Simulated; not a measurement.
Lr LXXVI, 28 electrons, occupied as [Ar] 3d10 (the NIST ground configuration). Method: scalar-relativistic Kohn-Sham, BLYP, spin-polarised, spherical densities, finite nucleus; Fermi nuclear charge, rms radius 5.95 fm (estimated from 0.836 A^(1/3) + 0.57 fm); computed with a radial shooting solver on a logarithmic mesh with Libxc functionals.

Unscreened Slater integrals over Kohn-Sham orbitals (eV). They are taken over the spin-up orbitals.

F0(3d,3d): 212.10
F2(3d,3d): 109.09
F4(3d,3d): 70.435
F0(3d,3p): 199.12
F2(3d,3p): 95.700
G1(3d,3p): 103.97
G3(3d,3p): 69.089
F0(3d,3s): 204.46
G2(3d,3s): 88.238
F0(3d,2p): 269.75
F2(3d,2p): 79.298
G1(3d,2p): 74.000
G3(3d,2p): 42.470
F0(3p,3p): 191.95
F2(3p,3p): 95.297
F0(3p,3s): 195.99
G1(3p,3s): 127.57
F0(3p,2p): 255.82
F2(3p,2p): 64.403
G0(3p,2p): 26.383
G2(3p,2p): 28.921
F0(3s,3s): 200.77
F0(3s,2p): 261.78
G1(3s,2p): 27.818
F0(2p,2p): 538.00
F2(2p,2p): 251.06

Timing: the run behind this needed 0.13 s on one thread (processor not recorded).
